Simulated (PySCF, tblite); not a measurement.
Species: C₂H₈ClGe₂N.
SMILES: `[GeH2]([Ge@@H]([Cl])[CH3])[N]=C`

Jobs on this species (14 atoms, 108 electrons) with PySCF (density fitting) and tblite. Hardware of each: one thread of an Arm Neoverse N1, shared host. Other jobs ran on the host; a repeat could differ by tens of per cent or more.

Problem. Rank these jobs by wall time, shortest first.
B. wB97X-D/def2-SVPD; 8 singlets by full TDDFT, 3 Tamm–Dancoff triplets, polarisability; 227 basis functions
C. PBE0/pcSseg-1; shieldings, charges and field gradients; 197 basis functions

Solution. C (65 s), B (1.9 min).

All jobs:

```json
{"level and settings": "PBE0/pcSseg-1", "work": "shieldings, charges and field gradients", "basis functions": "197", "SCF cycles": "12", "wall time": "65 s"}
{"level and settings": "wB97X-D/def2-SVPD", "work": "8 singlets by full TDDFT, 3 Tamm–Dancoff triplets, polarisability", "basis functions": "227", "SCF cycles": "13", "wall time": "1.9 min"}
```
